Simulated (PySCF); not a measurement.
# Substituent effects on chemical shifts

Parent skeleton `[F:1][CH:2]([SiH3:3])[SiH2:4][CH2:5][Cl:6]`; one hydrogen on atom 3 is replaced by X. Hydrogens on one atom are averaged.

Computational details: GFN2-xTB geometry, shieldings: GIAO PBE0/pcSseg-1, in PySCF (equivalent nuclei averaged, one computed conformer, relativity neglected, no solvent).

Shifts are taken against calculated references (same method and geometry level): ¹⁹F (σref 170.95) against CFCl3; TMS for ¹³C (σref 186.93), ²⁹Si (σref 349.16), ¹H (σref 31.72); HCl for ³⁵Cl (σref 949.78).

Question: Order these by the shift of C2, most shielded first.
A. X = CH2Cl
B. X = ethynyl
C. X = CF3

Answer: C (79.1 ppm), B (80.8 ppm), A (82.9 ppm).

Question: Order these by the shift of F1, most shielded first.
A. X = vinyl
B. X = CH2Cl
C. X = ethynyl

Answer: A (-318.3 ppm), C (-314.9 ppm), B (-304.2 ppm).

Unscaled 19F shifts against computed CFCl3 carry errors that often reach 10 to 50 ppm.

Run times: 5 timed runs behind this (PBE0/pcSseg-1 NMR shielding; inputs of 16 to 18 atoms) needed 60 s to 2.1 min of wall time each (median 78 s), on one thread of Arm Neoverse N1. The hosts were shared with other jobs.
